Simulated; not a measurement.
All-electron atom: Fr in [Hg] 6p4 7s1 7p2 (not the ground configuration). All-electron calculation, Dirac Kohn-Sham, LDA (Slater exchange, Perdew-Wang correlation), spin-unpolarised, spherical densities, finite nucleus; open shells are shared between the two j in proportion to 2j + 1; Fermi nuclear charge, rms radius 5.6951 fm. Program: a radial shooting solver on a logarithmic mesh with Libxc functionals.

Radial electron density D(r) = 4 pi r^2 rho(r):

```
   r/bohr * D(r) (the largest magnitude, 165, reaches the edge; | marks zero)
0.0005778 |  *
0.0008021 |   *
 0.001122 |      *
 0.001558 |         *
 0.002163 |              *
 0.003027 |                     *
 0.004202 |                             *
 0.005833 |                                     *
 0.008097 |                                          *
  0.01133 |                                          *
  0.01573 |                                       *
  0.02184 |                                      *
  0.03056 |                                             *
  0.04242 |                                                      *
  0.05888 |                                                  *
   0.0824 |                                           *
   0.1144 |                                                   *
   0.1588 |                                             *
   0.2204 |                               *
   0.3084 |                                    *
   0.4282 |                          *
   0.5944 |            *
   0.8318 |         *
    1.155 |    *
    1.603 | *
    2.243 |*
    3.114 *
    4.322 *
        6 *
    8.396 *
    11.66 *
    16.18 *
```

D(r) has 4 maxima, at r = 0.00981, 0.0456, 0.127, 0.318 bohr, and minima at 0.0195, 0.0804, 0.228 bohr, inside which lie 2.04, 10.93, 30.10 electrons.

Time and hardware: the calculation behind this took 0.23 s of wall time on one thread (processor not recorded).
